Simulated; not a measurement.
Reactions of AlBH8OSi2, SMILES `[AlH2][B]([SiH3])O[SiH3]`.

Calculated with an electronic-structure code (gas phase, PBE0-D4/def2-TZVP geometries, no zero-point term in ΔE). CCSD(T)/CBS adds triple-zeta CCSD(T) − MP2 to the extrapolated MP2 energy (def2 sets, frozen cores). This one scheme is used for every species. Double bonds are as drawn, so ΔE can hold a change between cis and trans. Functionals use def2-TZVPP. B3LYP here is the variant with VWN-RPA as its local correlation; programs differ in this. For Se outer-core shells are correlated without core-valence functions, which leaves a few kJ/mol of doubt a bond. Scalar relativity is left out up to krypton. One conformer a species, not always the lowest.

| reaction | CCSD(T)/CBS(def2) (kJ/mol) |
| --- | --- |
| `[AlH2][B]([SiH3])O[SiH3]` + `[SiH3][SeH]` → `[AlH2][Se][SiH3]` + `[SiH3]BO[SiH3]` | -169 |
| `[AlH2][B]([SiH3])O[SiH3]` + H₂ → `[SiH3]BO[SiH3]` + `[AlH3]` | -49 |
| `[AlH2][B]([SiH3])O[SiH3]` + `[CH3][AlH][SH]` → `[CH3][AlH][S][SiH3]` + `[AlH2][BH]O[SiH3]` | ? |
| `[AlH2][B]([SiH3])O[SiH3]` + `FC1(F)C[SiH2]1` → `FC1(F)C[SiH]1[SiH3]` + `[AlH2][BH]O[SiH3]` | ? |
| `[AlH2][B]([SiH3])O[SiH3]` + `C/C=C/N` → `C/C=C\[NH][AlH2]` + `[SiH3]BO[SiH3]` | -140 |
| `[AlH2][B]([SiH3])O[SiH3]` + `NB(N)O` → `N[B](N)[AlH2]` + `OB([SiH3])O[SiH3]` | -45 |

Question: Fill in the missing values. (An estimate is asked.)

Answer: The calculation gave: `[AlH2][B]([SiH3])O[SiH3]` + `[CH3][AlH][SH]` → `[CH3][AlH][S][SiH3]` + `[AlH2][BH]O[SiH3]`: -75.9 kJ/mol; `[AlH2][B]([SiH3])O[SiH3]` + `FC1(F)C[SiH2]1` → `FC1(F)C[SiH]1[SiH3]` + `[AlH2][BH]O[SiH3]`: -27.0 kJ/mol.

Largest T1 diagnostic: 0.014, for `[AlH2][B]([SiH3])O[SiH3]`.

Wall-clock times of runs on species here (2 to 13 atoms): PBE0-D4/def2-TZVPP single point (16 runs), 0.05 to 4.4 s each on 2 to 4 threads, plus one NVIDIA H100 GPU for one of the runs; PBE0-D4/def2-TZVP vibrational analysis (12 runs), 0.15 s to 3.2 min each on 2 to 4 threads. They ran on various AMD EPYC, Arm Neoverse and Intel Xeon processors (where recorded). Some hosts and some GPUs were shared, so the times are rough. The program was a development build.
